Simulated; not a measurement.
The mean radii <r> (bohr) of the occupied orbitals of an atom or ion are listed with their occupations. All-electron calculation, Dirac Kohn-Sham, LDA (Slater exchange, Perdew-Wang correlation), spin-unpolarised, spherical densities, finite nucleus; Fermi nuclear charge, rms radius of each element as measured or else 0.836 A^(1/3) + 0.57 fm. Program: a radial shooting solver on a logarithmic mesh with Libxc functionals.

orbital  occ.      <r>
1s1/2       2  0.01221
2s1/2       2  0.05035
2p1/2       2  0.04026
2p3/2       4  0.05149
3s1/2       2   0.1316
3p1/2       2   0.1229
3p3/2       4   0.1430
3d3/2       4   0.1227
3d5/2       6   0.1285
4s1/2       2   0.2841
4p1/2       2   0.2809
4p3/2       4   0.3196
4d3/2       4   0.3134
4d5/2       6   0.3245
4f5/2       6   0.3076
4f7/2       8   0.3129
5s1/2       2   0.5780
5p1/2       2   0.5954
5p3/2       4   0.6763
5d3/2       4   0.7397
5d5/2       6   0.7672
6s1/2       2    1.254
6p1/2       2    1.381
6p3/2       4    1.623
5f5/2       6    1.054
5f7/2       3    1.083
7s1/2       2    3.135
7p1/2       1    3.764

Name the element and its charge. Open shells, if any, fill j = l - 1/2 first.

Answer. Z = 99, einsteinium, charge +1: Es+ in [Rn] 5f9 7s2 7p1. The 1s radius gives Z: for a bare nucleus <r> = (2 gamma + 1)/(2Z) with gamma = sqrt(1 - (Z/c)^2), 0.01203 bohr for Z = 99, and screening makes it slightly larger (0.01221 here). The occupations add up to 98, and the charge is Z minus that.

The calculation behind this took 0.27 s of wall time on one thread (processor not recorded).
